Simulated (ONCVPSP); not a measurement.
**Logarithmic derivatives: Cf, ONCV**

| Item | Value |
| --- | --- |
| Element | Cf (Z = 98) |
| Generator | ONCVPSP 4.0.1 |
| Type | optimised norm-conserving Vanderbilt (ONCV) |
| Functional | LDA (Perdew-Zunger) |
| Relativity | scalar-relativistic |
| Frozen core | [Xe] 4f14 5d10 |
| Valence charge | 20 |
| Reference configuration | 5f9 6s2 6p6 (charge +3) |
| Partial waves | 6s: rc 1.45 bohr, ncon 4, nbas 7, qcut 3.9 1/bohr, 2 projectors, debl 3.8 Ha; 6p: rc 1.85 bohr, ncon 4, nbas 8, qcut 4.3 1/bohr, 2 projectors, debl 0.7 Ha; d scattering state at 0.03 Ha: rc 1.50 bohr, ncon 4, nbas 9, qcut 6.6 1/bohr, 2 projectors, debl 2.2 Ha; 5f: rc 1.05 bohr, ncon 5, nbas 9, qcut 9.8 1/bohr, 3 projectors, debl 1.9 Ha |
| Local potential | polynomial inside 0.80 bohr (lpopt 4, dvloc0 4 Ha) |
| Core correction | Teter function, fcfact 4.75, rcfact 1.6 |

In the p channel the program set the typed energies aside and used -1.901, 0.250 Ha. In the d channel the program set the typed energies aside and used 0.050, 2.250 Ha.

The phase is arctan(r·R′/R) of the radial function R(r), unwrapped; energies in Ha, scanned from -5 to 5 Ha. A pole is an energy at which the radial function vanishes at the test radius. The pseudo phase is shifted by a multiple of π to meet the all-electron one at the reference energy, and phase errors are pseudo minus all-electron; the curves can meet again beyond the range given. Levels narrower than the energy grid can be missing from the lists of poles. n/a: not evaluated, since a narrow level or a reset projector energy made the automatic matching unsafe.

```tsv
channel	radius (bohr)	reference energy (Ha)	poles, all-electron	poles, pseudo	unbroken range about the reference energy with phases within 0.05 rad	phase error 1 Ha above the reference energy (rad)
s	1.47	-3.13	-0.54	-0.54	the whole range	-0.000
p	1.87	-1.90	-0.57	-0.57	n/a	n/a
d	1.52	0.05	none	-4.41	above -4.0	+0.001
f	1.07	-1.22	2.92	2.92	the whole range	-0.000
```

Note: ghosts flagged at negative energy: s at -248.5 eV, p at -102.8 eV, d at -121.9 eV (a further GHOST(-) flag falls on a real empty level of the atom); GHOST(+) flagged for f at 50.4 eV. A true bound ghost makes a file unfit for plane-wave use.

Phases in the p channel:

| E (Ha) | all-electron | pseudo |
| --- | --- | --- |
| -4.96 | 1.259 | 4.399 |
| -4.72 | 1.236 | 4.375 |
| -4.48 | 1.208 | 4.347 |
| -4.24 | 1.173 | 4.310 |
| -4.00 | 1.127 | 4.260 |
| -3.76 | 1.066 | 1.178 |
| -3.52 | 0.978 | 0.987 |
| -3.28 | 0.844 | 0.849 |
| -3.04 | 0.623 | 0.627 |
| -2.80 | 0.251 | 0.253 |
| -2.56 | -0.278 | -0.277 |
| -2.32 | -0.752 | -0.752 |
| -2.08 | -1.051 | -1.051 |
| -1.84 | -1.229 | -1.229 |
| -1.60 | -1.342 | -1.342 |
| -1.36 | -1.420 | -1.420 |
| -1.12 | -1.478 | -1.478 |
| -0.88 | -1.523 | -1.523 |
| -0.64 | -1.561 | -1.561 |
| -0.40 | -1.594 | -1.594 |
| -0.16 | -1.624 | -1.624 |
| 0.08 | -1.653 | -1.653 |
| 0.32 | -1.681 | -1.681 |
| 0.56 | -1.710 | -1.710 |
| 0.80 | -1.741 | -1.741 |
| 1.04 | -1.776 | -1.776 |
| 1.28 | -1.817 | -1.817 |
| 1.52 | -1.868 | -1.868 |
| 1.76 | -1.933 | -1.933 |
| 2.00 | -2.021 | -2.021 |
| 2.24 | -2.150 | -2.151 |
| 2.48 | -2.352 | -2.355 |
| 2.72 | -2.678 | -2.686 |
| 2.96 | -3.148 | -3.164 |
| 3.20 | -3.620 | -3.638 |
| 3.44 | -3.947 | -3.963 |
| 3.68 | -4.149 | -4.162 |
| 3.92 | -4.277 | -4.288 |
| 4.16 | -4.363 | -4.373 |
| 4.40 | -4.425 | -4.435 |
| 4.64 | -4.472 | -4.481 |
| 4.88 | -4.508 | -4.518 |

Time and hardware: the ONCVPSP run behind this took 7.5 s (wall time) on one thread (processor not recorded).
